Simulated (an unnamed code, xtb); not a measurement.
PBE against PBE0 for CH4Cl2Si (SMILES [SiH3]C(Cl)Cl), multiplicity 1. Each level is taken at its own relaxed geometries (xtb for GFN2-xTB; the unnamed code for the rest; where no basis is named, def2-TZVP; correlated levels with the program's default frozen cores; DFT functionals carry a dispersion term only where D3 is named).

The structure compared is the lowest at PBE0 among those that both levels reach and that pass the checks made (modes over 15 cm⁻¹, clear bonding, no singlet with degenerate open orbitals and, where defined, T1 under 0.022 for singlets or 0.03 for open shells and <S²> within 0.1 of the pure value). Its geometry at PBE0:

```xyz
8

Si    -0.9645    -0.1754     0.0333
C      0.8956     0.1430    -0.1739
Cl     1.8107    -1.0667     0.7511
Cl     1.2764     1.7961     0.3538
H     -1.2903    -0.0367     1.4704
H     -1.2592    -1.5471    -0.4501
H     -1.7017     0.8240    -0.7792
H      1.2331     0.0628    -1.2054
```
Charge 0, spin multiplicity 1.

```csv
quantity,GFN2-xTB,PBE,PBE0,MP2,PBE − PBE0
mean Cl–C bond (Å),1.778,1.796,1.777,1.780,+0.020
mean C–H bond (Å),1.089,1.096,1.088,1.089,+0.008
mean C–Si bond (Å),1.927,1.909,1.898,1.901,+0.010
mean Si–H bond (Å),1.459,1.492,1.483,1.475,+0.009
highest mode (cm⁻¹),2959,3045,3135,3142,-90
harmonic zero-point energy (kcal/mol),26.16,26.62,27.61,28.22,-0.98
```

The ab initio and DFT runs are restricted. MP2 started from a stationary point reached with PBE0/def2-TZVP. Only some starts were tried; other isomers or loose complexes may lie lower. Modes are matched by rank, not by symmetry. 

PBE0 is itself an approximate functional, so these are differences between two approximations. Differences are taken before rounding.
Bonds are judged by distance (1.2 times the sum of covalent radii, 1.32 for bridging hydrogen, 1.5 where pieces are held stiffly; atoms across a flat four-ring of two O, N, S or halogen bridges, and doubly bridged s-block atoms, are not joined).
